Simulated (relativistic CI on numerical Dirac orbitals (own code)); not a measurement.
Electric-dipole lines of Fr77+

Calculated at this level of theory: Dirac-Coulomb-Breit CI, KLI orbitals optimised for each configuration, model QED (radiative potential, 1s self-energy scaled to tabulated hydrogen-like ionisation energies), unscaled Slater integrals (own radial code, finite nucleus).

Configurations in the expansion (outside the closed core 1s2): 2s2.2p6, 2s2.2p5.3s, 2s2.2p5.3p, 2s2.2p5.3d, 2s.2p6.3s, 2s.2p6.3p, 2s.2p6.3d, 2s2.2p5.4s, 2s2.2p5.4p, 2s2.2p5.4d, 2s2.2p5.4f, 2s2.2p4.3s2, 2s2.2p4.3s.3p, 2s2.2p5.5s, 2s2.2p4.3s.3d, 2s2.2p5.5p, 2s2.2p4.3p2, 2s2.2p5.5d, 2s2.2p5.5f, 2s2.2p5.5g, 2s.2p6.4s, 2s.2p6.4p, 2s2.2p4.3p.3d, 2s.2p6.4d, 2s.2p6.4f, 2s.2p5.3s2, 2s2.2p4.3d2, 2s.2p5.3s.3p, 2s.2p5.3s.3d, 2s.2p5.3p2, 2s.2p6.5s, 2s.2p5.3p.3d, 2s.2p6.5p, 2s.2p6.5d, 2s.2p6.5f, 2s.2p6.5g. Levels of other configurations are missing.

```tsv
λ vac (Å)	Lower	Upper	A (s⁻¹)	gf	Branching (%)
0.7869	2s2.2p6 1S_0 [1]	2s2.2p5.3d 3D°_1 [29]	3.45e+15	9.60e-01	99.8
0.9545	2s2.2p6 1S_0 [1]	2s2.2p5.3d 1P°_1 [17]	5.53e+15	2.27e+00	100.0
2.3641	2s2.2p5.3p 3D_2 [5]	2s2.2p5.4d 3F°_3 [47]	1.92e+14	1.13e+00	79.5
2.7575	2s2.2p5.3p 3D_3 [6]	2s2.2p5.4d 3F°_4 [50]	2.58e+14	2.65e+00	99.3
2.7630	2s2.2p5.3p 3P_2 [8]	2s2.2p5.4d 3D°_3 [52]	2.06e+14	1.65e+00	79.6
2.8587	2s2.2p5.3d 3F°_2 [28]	2s2.2p5.4f 3G_3 [104]	5.07e+14	4.35e+00	93.2
2.8612	2s2.2p5.3d 3P°_1 [12]	2s2.2p5.4f 3F_2 [56]	3.13e+14	1.92e+00	56.2
2.8622	2s2.2p5.3d 3F°_3 [11]	2s2.2p5.4f 3G_4 [54]	5.07e+14	5.60e+00	93.1
2.8657	2s.2p6.3d 3D_2 [35]	2s.2p6.4f 3F°_3 [118]	4.99e+14	4.30e+00	76.1
2.8671	2s2.2p5.3d 3D°_2 [13]	2s2.2p5.4f 3F_3 [57]	4.03e+14	3.48e+00	73.9
2.9603	2s2.2p5.3d 3F°_4 [14]	2s2.2p5.4f 3G_5 [58]	5.21e+14	7.53e+00	99.6
2.9622	2s2.2p5.3d 3P°_2 [30]	2s2.2p5.4f 3D_3 [109]	4.96e+14	4.57e+00	94.5
2.9629	2s.2p6.3d 3D_3 [38]	2s.2p6.4f 3F°_4 [120]	5.17e+14	6.13e+00	81.5
2.9645	2s2.2p5.3d 1D°_2 [15]	2s2.2p5.4f 1F_3 [60]	4.30e+14	3.97e+00	80.9
2.9647	2s2.2p5.3d 3F°_3 [31]	2s2.2p5.4f 3G_4 [108]	5.20e+14	6.17e+00	99.6
2.9725	2s2.2p5.3d 3D°_3 [16]	2s2.2p5.4f 3F_4 [61]	4.62e+14	5.51e+00	88.6
2.9746	2s.2p6.3d 1D_2 [41]	2s.2p6.4f 1F°_3 [121]	4.80e+14	4.46e+00	75.9
2.9982	2s2.2p5.3d 1P°_1 [17]	2s2.2p5.4f 1D_2 [59]	4.21e+14	2.84e+00	76.3
6.1796	2s2.2p5.4d 3F°_3 [47]	2s2.2p5.5f 3G_4 [79]	9.00e+13	4.64e+00	31.4
6.3681	2s2.2p5.4d 3F°_4 [50]	2s2.2p5.5f 3G_5 [82]	9.54e+13	6.38e+00	34.8
6.4971	2s2.2p5.4f 3G_4 [54]	2s2.2p5.5g 3H°_5 [86]	1.55e+14	1.08e+01	95.0
6.4997	2s2.2p5.4f 3G_3 [104]	2s2.2p5.5g 3H°_4 [136]	1.55e+14	8.82e+00	94.7
6.5050	2s2.2p5.4f 3F_2 [56]	2s2.2p5.5g 3G°_3 [88]	1.25e+14	5.57e+00	76.9
6.5075	2s2.2p5.4f 3F_3 [57]	2s2.2p5.5g 3G°_4 [89]	1.38e+14	7.88e+00	84.5
6.5820	2s2.2p5.4f 3G_5 [58]	2s2.2p5.5g 3H°_6 [90]	1.58e+14	1.33e+01	98.3
6.5867	2s2.2p5.4f 3G_4 [108]	2s2.2p5.5g 3H°_5 [138]	1.58e+14	1.13e+01	98.1
6.5911	2s2.2p5.4f 1D_2 [59]	2s2.2p5.5g 1F°_3 [91]	1.41e+14	6.41e+00	87.8
6.5914	2s2.2p5.4f 1F_3 [60]	2s2.2p5.5g 1G°_4 [92]	1.40e+14	8.22e+00	87.6
6.5937	2s2.2p5.4f 3F_4 [61]	2s2.2p5.5g 3G°_5 [93]	1.47e+14	1.05e+01	91.5
12.137	2s2.2p5.3s 3P°_2 [2]	2s2.2p5.3p 3D_3 [6]	8.06e+12	1.25e+00	100.0
```

Terms are leading LS components. Brackets give the number of a level in order of energy, since labels repeat. The list gives strong lines, with weight on those to low levels, without lines whose two gauges differ by over a factor of 2.5, among the lowest 143 of 838 levels, so that lines to higher ones, which can be the strongest, are missing. Levels whose partners in the same complex of configurations lie outside the list can be far off, and so can their lines. Rates are taken at the computed energies, electric ones in the length gauge.

At this charge energies of transitions that change n are usually good to better than 1 %, and those within a shell (Δn = 0) to a few per cent.

Task: From the table, what is the radiative lifetime of 2s2.2p5.3d 3D°_1?

Result: The listed rates from this level add up to about 3.45e+15 s⁻¹, 100 % of its decay; with all channels τ = 2.90e-16 s.

LS names give the leading component of a level, which can be under half, so a name can repeat, a term be missing and a line seem to break the LS rules.

Run time: the run behind this took 1.7 s on one thread (processor not recorded).
